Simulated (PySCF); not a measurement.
**Löwdin shares of the frontier orbitals**

Compound: C2H2BBr.
SMILES with atom numbers: `[CH:1]#[C:2][BH:3][Br:4]` (hydrogens: H5 on C1; H6 on B3)

The calculation used PySCF, TDDFT CAM-B3LYP/def2-SVPD, vertical, gas phase, core orbitals frozen in the response. Isolated species at its PBE0-D3(BJ)/def2-SVP geometry, gas phase. The CAM-B3LYP/def2-SVPD calculation is non-relativistic and has no spin–orbit coupling, an omission that weighs most on bromine.

Kohn–Sham orbitals with the atoms that hold most of them (Löwdin shares over 4%, at most four atoms; ? is withheld):

| orbital | ε (eV) | atoms |
| --- | --- | --- |
| HOMO-3 | -11.05 | Br4 43%, C2 22%, C1 17%, B3 16% |
| HOMO-2 | -9.96 | Br4 41%, C2 25%, C1 24%, B3 8% |
| HOMO-1 | -9.86 | C1 37%, C2 34%, Br4 10%, B3 10% |
| HOMO | ? | ? |
| LUMO | -1.44 | ? |
| LUMO+1 | 0.80 | Br4 33%, B3 29%, C1 16%, C2 14% |
| LUMO+2 | 1.23 | B3 35%, C1 28%, Br4 13%, C2 13% |

Q: Which atoms hold the LUMO, and with what shares?

A: B3 (bonded to Br, C and H) 38%; C2 (bonded to B and C) 19%; C1 (bonded to C and H) 19%; Br4 (bonded to B) 16%. By element: boron 38%, carbon 38%, bromine 16%.

Q: Which atoms hold the HOMO, and with what shares?

A: Br4 (bonded to B) 77%; B3 (bonded to Br, C and H) 9%; C2 (bonded to B and C) 7%; C1 (bonded to C and H) 4%. By element: bromine 77%, carbon 11%, boron 9%.

Q: What is the HOMO energy, and the HOMO–LUMO gap?

A: ε(HOMO) = -9.67 eV; the gap is 8.24 eV (0.3027 hartree).

Q: The HOMO–LUMO gap is 8.24 eV. Where does the response calculation put the lowest singlet, and from which orbitals?

A: S1 is at 4.24 eV (f = 0.0000), 3.99 eV below the gap, made of HOMO-1→LUMO (87%), HOMO→LUMO (10%). Its leading pair isn't HOMO and LUMO; the energies of that pair differ by 8.42 eV. 

Q: One configuration dominates each of S1, S2, S3 and S7. Which, and how do the shares of the two leading atoms of either orbital change from the occupied to the empty one?

A: 
- S1 (4.24 eV, f 0.0000), HOMO-1→LUMO (87%): C1 37% → 19%, C2 34% → 19%, B3 10% → 38%
- S2 (4.60 eV, f 0.0004), HOMO→LUMO (87%): Br4 77% → 16%, B3 9% → 38%, C2 7% → 19%
- S3 (5.26 eV, f 0.129), HOMO-2→LUMO (81%): Br4 41% → 16%, C2 25% → 19%, B3 8% → 38%
- S7 (7.28 eV, f 0.024), HOMO→LUMO+1 (80%): Br4 77% → 33%, B3 9% → 29%

On an Arm Neoverse N1 with one thread, on a shared host, this took 93 s (with the writing of density and orbital grids) and 0.53 GiB of memory at its peak.
